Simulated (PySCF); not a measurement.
## Electron correlation in Ac⁸²⁺ (actinium, charge +82)

[He] 2s2 2p3, high-spin 4S determinant. All numbers are calculated (PySCF 2.14, the spin-free X2C one-electron Hamiltonian (Gaussian nucleus), in an uncontracted even-tempered set (15 s from 70 bohr⁻², ratio 2.5; 11 p from 91 bohr⁻², ratio 2.5; 5 d from 330 bohr⁻², ratio 2.7; 4 f from 500 bohr⁻², ratio 2.7)). Frozen: nothing; 7 electrons correlated; the 7 highest virtual orbitals of each spin left out.

```csv
level,correlation energy (mhartree)
CCSD,-289.22
(T),-0.02
CCSD(T),-289.24
```

Diagnostics: T1 = 1.4e-05, D1 = 0.0000, largest double amplitude 0.003.

Spin-orbit coupling is strong in this species (close to jj coupling), so the high-spin LS determinant is a model state, not a physical level.

Cost of the coupled-cluster step: about 40 core-seconds, for 7 correlated electrons.

At this charge the one-electron X2C treatment keeps the bare 1/r₁₂, with no two-electron picture change or Breit term. That inflates the 1s pair energies well beyond their four-component values; and a scalar Hamiltonian misses the large spin-orbit splitting of the p shells, which matters for ns² → np² pairs.

Spin-orbit coupling is strong in this species, so the high-spin LS determinant is a model state.
